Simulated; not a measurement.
Dy3+, configuration [Xe] 4f9 (the NIST ground configuration).

All-electron calculation, scalar-relativistic Kohn-Sham, r2SCAN, spin-polarised, spherical densities, finite nucleus; open shells are filled with parallel spins first (spin-orbit coupling, left out, can overturn this in heavy ions); meta-GGA in the generalised Kohn-Sham scheme; Fermi nuclear charge, rms radius 5.2218 fm. Program: a radial shooting solver on a logarithmic mesh with Libxc functionals.

Energy parts (eV):
part                      energy
total                 -330783.79
kinetic                356835.60
electron-nucleus      -807461.02
Hartree                126990.97
exchange-correlation    -7149.34

Orbitals (lengths in bohr, moments of r in powers of bohr; r(90%) holds 90 % of the orbital's charge):
orbital,occ.,eigenvalue (eV),<r>,r(90%),<r^2>,<1/r>
1s up,1,-53761.41,0.02112,0.0382,0.0006096,74.55
1s down,1,-53761.41,0.02112,0.0382,0.0006096,74.55
2s down,1,-9001.869,0.08975,0.139,0.009518,17.34
2s up,1,-9001.867,0.08975,0.139,0.009518,17.34
2p up,3,-7987.656,0.07946,0.129,0.007710,16.09
2p down,3,-7987.644,0.07946,0.129,0.007710,16.09
3s up,1,-2038.934,0.2343,0.343,0.06273,6.389
3s down,1,-2036.270,0.2341,0.343,0.06264,6.395
3p up,3,-1725.981,0.2333,0.349,0.06309,5.982
3p down,3,-1723.316,0.2331,0.349,0.06296,5.988
3d up,5,-1323.068,0.2123,0.330,0.05292,5.664
3d down,5,-1321.011,0.2120,0.330,0.05278,5.670
4s up,1,-436.1987,0.5297,0.760,0.3165,2.686
4s down,1,-430.2599,0.5298,0.760,0.3166,2.684
4p up,3,-332.5510,0.5608,0.815,0.3576,2.466
4p down,3,-326.6258,0.5610,0.815,0.3578,2.464
4d up,5,-190.7778,0.6077,0.912,0.4283,2.178
4d down,5,-184.8513,0.6088,0.914,0.4302,2.174
5s up,1,-80.8409,1.269,1.82,1.809,1.044
5s down,1,-78.1858,1.292,1.86,1.874,1.021
5p up,3,-55.2611,1.463,2.13,2.415,0.8913
5p down,3,-53.4342,1.491,2.17,2.509,0.8696
4f up,7,-36.6172,0.7921,1.34,0.8063,1.636
4f down,2,-31.2640,0.8255,1.43,0.8934,1.597

The highest occupied level is 4f down at -31.264 eV. For comparison, the ionisation energy in NIST's Atomic Spectra Database is 41.2 eV (semi-empirical). In exact Kohn-Sham theory the highest level is minus the ionisation energy, but local and semilocal functionals leave it too shallow, through self-interaction and a potential that decays too fast; potentials with the right tail come closer. The electron density at the nucleus is 7.773e+05 e/bohr^3 (large components only).

Cost: the run behind this took 0.24 s of wall time on one thread (processor not recorded).
